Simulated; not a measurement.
Reactions of `OC(O)[SiH3]`.

Gas-phase electronic energies from the program, PBE0-D4/def2-TZVP geometries. CCSD(T)/CBS is the MP2 limit (def2-TZVPP, def2-QZVPP) plus CCSD(T) − MP2 in def2-TZVPP, frozen cores. This one scheme is used for every species. Functionals use def2-TZVPP. B3LYP here is the variant with VWN-RPA as its local correlation; programs differ in this. def2 core potentials past Kr. For I, Se, Te outer-core shells are correlated without core-valence functions, which leaves a few kJ/mol of doubt a bond. Scalar relativity is left out up to krypton. Each species was taken in one conformer, which may not be the lowest. Close contacts that the SMILES don't draw, and that count in the energies: O···B 1.66 Å in `BC(O)O`.

```
                                                              reaction  ωB97M-V (kJ/mol)  B2PLYP (kJ/mol)  B3LYP-D4 (kJ/mol)
                        `OC(O)[SiH3]` + H₂Te → `OC([SiH3])[TeH]` + H₂O               -20              -23                -26
               `OC(O)[SiH3]` + `[SiH3]BCl` → `[SiH3][SiH2]BCl` + `OCO`               -34              -38                -39
                               `OC(O)[SiH3]` + H₂S → `[SiH3]S` + `OCO`               -82              -85                -81
                             `OC(O)[SiH3]` + H–F → `OC(F)[SiH3]` + H₂O                -4               -4                 -5
                   `OC(O)[SiH3]` + `NB[SeH]` → `[SiH3]NB[SeH]` + `OCO`               -69              -74                -70
   `OC(O)[SiH3]` + `B[O][AlH][CH3]` → `[CH3][AlH][O][SiH3]` + `BC(O)O`                13               15                 20
`OC(O)[SiH3]` + `[AlH2][NH][SiH3]` → `[AlH2][N]([SiH3])[SiH3]` + `OCO`               -80              -80                -80
                                  `OC(O)[SiH3]` + HI → `OC(O)I` + SiH₄                16               11                 10
                   `OC(O)[SiH3]` + silanol → `OC([SiH3])O[SiH3]` + H₂O                 1                4                 -1
                                          `OC(O)[SiH3]` → `C[SiH](O)O`              -375             -379               -369
```

Question: Give the CCSD(T)/CBS values in the same order. (Best estimate.)

Answer: The calculation gave: -39, -40, -84, 1, -74, 14, -84, 11, -2, -382 kJ/mol.

Largest T1 diagnostic: 0.014, for `[SiH3][SiH2]BCl`.

Wall times of runs on species here (2 to 13 atoms): PBE0-D4/def2-TZVPP single point (24 runs), 0.15 to 6.5 s each; B3LYP-D4/def2-TZVPP single point (24 runs), 0.25 to 9 s each; B97M-V/def2-TZVPP single point (20 runs), 0.45 to 17 s each; MP2/def2-QZVPP single point (16 runs), 4.3 to 36 s each; PBE0-D4/def2-TZVP relaxation (24 runs), 0.6 s to 1.7 min each; PBE0-D4/def2-TZVP vibrational analysis (20 runs), 0.8 s to 3.6 min each. They ran on 2 to 4 threads of various AMD EPYC, Arm Neoverse and Intel Xeon processors (where recorded). Some hosts were shared with other jobs. The program was a development build.
